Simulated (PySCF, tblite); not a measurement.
Parent: `[CH3:1][CH2:2][O:3][P:4]1(=[O:5])[O:6][CH2:7][CH2:8][O:9]1` with C1–C2–O3–P4 73°, C2–O3–P4–O5 28°, O3–P4–O6–C7 -87°, P4–O6–C7–C8 -2°, O6–C7–C8–O9 -17°, C7–C8–O9–P4 30°, C4H9O4P.

The geometries are computed with GFN2-xTB (gas phase). One conformer each, not checked by frequencies here.

```json
{"coordinate of the parent": "C1–C2", "value": "1.518 Å"}
{"coordinate of the parent": "C2–O3", "value": "1.422 Å"}
{"coordinate of the parent": "O3–P4", "value": "1.605 Å"}
{"coordinate of the parent": "P4=O5", "value": "1.450 Å"}
{"coordinate of the parent": "P4–O6", "value": "1.623 Å"}
{"coordinate of the parent": "O6–C7", "value": "1.409 Å"}
{"coordinate of the parent": "C7–C8", "value": "1.547 Å"}
{"coordinate of the parent": "C8–O9", "value": "1.410 Å"}
{"coordinate of the parent": "P4–O9", "value": "1.605 Å"}
{"coordinate of the parent": "C1–C2–O3", "value": "111.2°"}
{"coordinate of the parent": "C2–O3–P4", "value": "117.0°"}
{"coordinate of the parent": "O3–P4–O5", "value": "115.2°"}
{"coordinate of the parent": "O3–P4–O6", "value": "105.3°"}
{"coordinate of the parent": "O3–P4–O9", "value": "101.9°"}
{"coordinate of the parent": "O5–P4–O6", "value": "116.7°"}
{"coordinate of the parent": "O5–P4–O9", "value": "118.9°"}
{"coordinate of the parent": "O6–P4–O9", "value": "96.1°"}
{"coordinate of the parent": "P4–O6–C7", "value": "111.7°"}
{"coordinate of the parent": "O6–C7–C8", "value": "107.2°"}
{"coordinate of the parent": "C7–C8–O9", "value": "106.6°"}
{"coordinate of the parent": "P4–O9–C8", "value": "109.6°"}
```

**Question.** How does the shared frame change in `[CH3:1][CH:2]([CH3:3])[O:4][P:5]1(=[O:6])[O:7][CH2:8][CH2:9][O:10]1` with C1–C2–O4–P5 -162°, C2–O4–P5–O6 26°, O4–P5–O7–C8 -88°, P5–O7–C8–C9 -1°, O7–C8–C9–O10 -18°, C8–C9–O10–P5 30°, C5H11O4P? Atoms pair as C1 = C3, C2 = C2, O3 = O4, P4 = P5, O5 = O6, O6 = O7, C7 = C8, C8 = C9, O9 = O10 (parent first).

**Answer.** 
```csv
parent,relative,value in the relative,change
C1–C2,C3–C2,1.521 Å,+0.003
C2–O3,C2–O4,1.432 Å,+0.010
O3–P4,O4–P5,1.598 Å,-0.007
P4=O5,P5=O6,1.450 Å,0.000
P4–O6,P5–O7,1.624 Å,+0.001
O6–C7,O7–C8,1.408 Å,-0.001
C7–C8,C8–C9,1.547 Å,0.000
C8–O9,C9–O10,1.410 Å,0.000
P4–O9,P5–O10,1.606 Å,+0.001
C1–C2–O3,C3–C2–O4,109.4°,-1.8
C2–O3–P4,C2–O4–P5,117.3°,+0.3
O3–P4–O5,O4–P5–O6,115.4°,+0.2
O3–P4–O6,O4–P5–O7,105.3°,0.0
O3–P4–O9,O4–P5–O10,102.3°,+0.4
O5–P4–O6,O6–P5–O7,116.5°,-0.2
O5–P4–O9,O6–P5–O10,118.6°,-0.3
O6–P4–O9,O7–P5–O10,96.1°,0.0
P4–O6–C7,P5–O7–C8,111.8°,+0.1
O6–C7–C8,O7–C8–C9,107.1°,-0.1
C7–C8–O9,C8–C9–O10,106.6°,0.0
P4–O9–C8,P5–O10–C9,109.5°,-0.1
```

Of the parent's bonds, C2–O3 changes most (+0.010 Å). Bonds of the relative outside the shared frame: C1–C2 1.521 Å. Point group C1 → C1.

**Question.** How does the shared frame change in `[CH3:1][CH2:2][CH2:3][O:4][P:5]1(=[O:6])[O:7][CH2:8][CH2:9][O:10]1` with C1–C2–C3–O4 -179°, C2–C3–O4–P5 72°, C3–O4–P5–O6 29°, O4–P5–O7–C8 79°, P5–O7–C8–C9 30°, O7–C8–C9–O10 -18°, C8–C9–O10–P5 -1°, C5H11O4P? Atoms pair as C1 = C2, C2 = C3, O3 = O4, P4 = P5, O5 = O6, O6 = O10, C7 = C9, C8 = C8, O9 = O7 (parent first).

**Answer.** 
```csv
parent,relative,value in the relative,change
C1–C2,C2–C3,1.523 Å,+0.005
C2–O3,C3–O4,1.421 Å,-0.001
O3–P4,O4–P5,1.605 Å,0.000
P4=O5,P5=O6,1.450 Å,0.000
P4–O6,P5–O10,1.624 Å,+0.001
O6–C7,O10–C9,1.408 Å,-0.001
C7–C8,C9–C8,1.547 Å,0.000
C8–O9,C8–O7,1.410 Å,0.000
P4–O9,P5–O7,1.605 Å,0.000
C1–C2–O3,C2–C3–O4,111.1°,-0.1
C2–O3–P4,C3–O4–P5,116.8°,-0.2
O3–P4–O5,O4–P5–O6,115.2°,0.0
O3–P4–O6,O4–P5–O10,105.4°,+0.1
O3–P4–O9,O4–P5–O7,101.9°,0.0
O5–P4–O6,O6–P5–O10,116.7°,0.0
O5–P4–O9,O6–P5–O7,118.8°,-0.1
O6–P4–O9,O10–P5–O7,96.2°,+0.1
P4–O6–C7,P5–O10–C9,111.8°,+0.1
O6–C7–C8,O10–C9–C8,107.1°,-0.1
C7–C8–O9,C9–C8–O7,106.6°,0.0
P4–O9–C8,P5–O7–C8,109.6°,0.0
```

Of the parent's bonds, C1–C2 changes most (+0.005 Å). Bonds of the relative outside the shared frame: C1–C2 1.523 Å. Point group C1 → C1.

**Question.** How does the shared frame change in `[CH3:1][CH2:2][O:3][P@@:4]1(=[O:5])[O:6][CH2:7][C@H:8]([CH3:9])[O:10]1` with C1–C2–O3–P4 73°, C2–O3–P4–O5 29°, O3–P4–O6–C7 87°, P4–O6–C7–C8 33°, O6–C7–C8–C9 86°, C7–C8–O10–P4 20°, C5H11O4P? Atoms pair as C1 = C1, C2 = C2, O3 = O3, P4 = P4, O5 = O5, O6 = O10, C7 = C8, C8 = C7, O9 = O6 (parent first).

**Answer.** 
```
  parent   relative  value in the relative  change
   C1–C2      C1–C2                1.518 Å   0.000
   C2–O3      C2–O3                1.422 Å   0.000
   O3–P4      O3–P4                1.602 Å  -0.003
   P4=O5      P4=O5                1.453 Å  +0.003
   P4–O6     P4–O10                1.621 Å  -0.002
   O6–C7     O10–C8                1.415 Å  +0.006
   C7–C8      C8–C7                1.541 Å  -0.006
   C8–O9      C7–O6                1.412 Å  +0.002
   P4–O9      P4–O6                1.605 Å   0.000
C1–C2–O3   C1–C2–O3                 111.1°    -0.1
C2–O3–P4   C2–O3–P4                 117.0°     0.0
O3–P4–O5   O3–P4–O5                 114.9°    -0.3
O3–P4–O6  O3–P4–O10                 104.6°    -0.7
O3–P4–O9   O3–P4–O6                 102.6°    +0.7
O5–P4–O6  O5–P4–O10                 117.3°    +0.6
O5–P4–O9   O5–P4–O6                 117.9°    -1.0
O6–P4–O9  O10–P4–O6                  96.9°    +0.8
P4–O6–C7  P4–O10–C8                 111.5°    -0.2
O6–C7–C8  O10–C8–C7                 105.2°    -2.0
C7–C8–O9   C8–C7–O6                 105.5°    -1.1
P4–O9–C8   P4–O6–C7                 109.6°     0.0
```

Of the parent's bonds, O6–C7 and C7–C8 change most and about equally (-0.006 to +0.006 Å). Bonds of the relative outside the shared frame: C8–C9 1.522 Å. Point group C1 → C1.

**Question.** How does the shared frame change in `[O:1]=[P:2]1([O:3][CH:4]2[CH2:5][CH2:6]2)[O:7][CH2:8][CH2:9][O:10]1` with O1–P2–O3–C4 -47°, P2–O3–C4–C5 -16°, O3–C4–C5–C6 -107°, O1–P2–O7–C8 -143°, P2–O7–C8–C9 0°, O7–C8–C9–O10 19°, C5H9O4P? Atoms pair as O3 = O3, P4 = P2, O5 = O1, O6 = O7, C7 = C8, C8 = C9, O9 = O10 (parent first).

**Answer.** 
```tsv
parent	relative	value in the relative	change
O3–P4	O3–P2	1.606 Å	+0.001
P4=O5	P2=O1	1.449 Å	-0.001
P4–O6	P2–O7	1.627 Å	+0.004
O6–C7	O7–C8	1.409 Å	0.000
C7–C8	C8–C9	1.547 Å	0.000
C8–O9	C9–O10	1.411 Å	+0.001
P4–O9	P2–O10	1.601 Å	-0.004
O3–P4–O5	O3–P2–O1	116.9°	+1.7
O3–P4–O6	O3–P2–O7	105.0°	-0.3
O3–P4–O9	O3–P2–O10	100.5°	-1.4
O5–P4–O6	O1–P2–O7	116.3°	-0.4
O5–P4–O9	O1–P2–O10	118.6°	-0.3
O6–P4–O9	O7–P2–O10	96.3°	+0.2
P4–O6–C7	P2–O7–C8	111.4°	-0.3
O6–C7–C8	O7–C8–C9	107.2°	0.0
C7–C8–O9	C8–C9–O10	106.5°	-0.1
P4–O9–C8	P2–O10–C9	109.4°	-0.2
```

Of the parent's bonds, P4–O6 and P4–O9 change most and about equally (-0.004 to +0.004 Å). Bonds of the relative outside the shared frame: O3–C4 1.402, C4–C5 1.493, C5–C6 1.500, C4–C6 1.498 Å. Point group C1 → C1.

**Question.** How does the shared frame change in `[O:1]=[P:2]1([O:3][CH:4]2[CH2:5][CH2:6][CH2:7]2)[O:8][CH2:9][CH2:10][O:11]1` with O1–P2–O3–C4 11°, P2–O3–C4–C5 -142°, O3–C4–C5–C6 -131°, C4–C5–C6–C7 13°, C5–C6–C7–C4 -13°, O1–P2–O8–C9 154°, C6H11O4P? Atoms pair as O3 = O3, P4 = P2, O5 = O1, O6 = O11, C7 = C10, C8 = C9, O9 = O8 (parent first).

**Answer.** 
```
  parent    relative  value in the relative  change
   O3–P4       O3–P2                1.602 Å  -0.003
   P4=O5       P2=O1                1.450 Å   0.000
   P4–O6      P2–O11                1.610 Å  -0.013
   O6–C7     O11–C10                1.409 Å   0.000
   C7–C8      C10–C9                1.549 Å  +0.002
   C8–O9       C9–O8                1.407 Å  -0.003
   P4–O9       P2–O8                1.616 Å  +0.011
O3–P4–O5    O3–P2–O1                 115.1°    -0.1
O3–P4–O6   O3–P2–O11                 102.8°    -2.5
O3–P4–O9    O3–P2–O8                 104.7°    +2.8
O5–P4–O6   O1–P2–O11                 118.2°    +1.5
O5–P4–O9    O1–P2–O8                 117.3°    -1.6
O6–P4–O9   O11–P2–O8                  96.1°     0.0
P4–O6–C7  P2–O11–C10                 112.0°    +0.3
O6–C7–C8  O11–C10–C9                 107.3°    +0.1
C7–C8–O9   C10–C9–O8                 106.9°    +0.3
P4–O9–C8    P2–O8–C9                 109.8°    +0.2
```

Of the parent's bonds, P4–O6 changes most (-0.013 Å). Bonds of the relative outside the shared frame: O3–C4 1.416, C4–C5 1.535, C5–C6 1.538, C6–C7 1.537, C4–C7 1.535 Å. Point group C1 → C1.

Timing: 5 of the runs behind this (inputs of 19 to 22 atoms) took 43 s to 2.5 min of wall time each (median 2.2 min), on one thread (processor not recorded).
